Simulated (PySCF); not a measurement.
Dy(NC)3 at several levels of theory

Computed with PySCF 2.14.0 (density fitting, no spin-orbit coupling) at the geometry relaxed with r2SCAN:

```xyz
7
Dy(NC)3 (singlet in the valence; each metal's 4f electrons, 9 of them, lie in its core potential, out of spins and levels)
Dy    0.0000    0.0000    0.0000
N     2.2044    0.0000    0.0000
C     3.3956    0.0001    0.0000
N    -1.1022    1.9091    0.0000
C    -1.6978    2.9406    0.0000
N    -1.1022   -1.9091    0.0000
C    -1.6977   -2.9407    0.0000
```

```tsv
level	basis	state	HOMO (eV)	gap (eV)	charge on Dy1 (e)	population of f-type functions on Dy1 (polarisation alone where 4f lies in the core)	dipole about the centre of mass (D)	largest force component (eV/Å)
r2SCAN	Dy lcecp-1-SVP with ECP55, N def2-SVP, C def2-SVP	singlet	-7.58	3.73	1.38	0.05	0.00	0.01
PBE	the same	singlet	-7.17	2.80	1.20	0.05	0.00	0.88
BP86	the same	singlet	-7.30	3.07	1.21	0.05	0.00	0.96
CAM-B3LYP	the same	singlet	-10.29	7.57	1.33	0.05	0.00	0.92
BLYP	the same	singlet	-7.06	2.69	1.14	0.05	0.00	0.90
```

In the lcecp rows the 4f levels are missing from HOMO and gap, and the state counts the valence alone.

Charges are Mulliken's, which hang on the basis. The relaxation used the grid (50, 194), these runs (75, 302) or, all-electron (x2c bases, spin-free X2C Hamiltonian), (99, 590).

**Question.** What does r2SCAN with Dy lcecp-1-TZVP with ECP55, N def2-TZVP, C def2-TZVP give here?

**Answer.** state singlet, HOMO (eV) -7.73, gap (eV) 3.88, charge on Dy1 (e) 1.85, population of f-type functions on Dy1 (polarisation alone where 4f lies in the core) 0.05, dipole about the centre of mass (D) 0.00, largest force component (eV/Å) 0.95. Time: 25 s on 2 threads of Arm Neoverse V2, on a shared host, from free ions and atoms.

In the first row's basis the gap widens with exact exchange: 2.7 to 3.7 eV for BLYP, PBE, BP86, r2SCAN (none); 7.6 eV for CAM-B3LYP (rising or full at long range).

No frequency check is given that shows the relaxed geometry to be a minimum. An lcecp potential fixes the number of 4f electrons, so in runs with it no electron can move into or out of that shell.
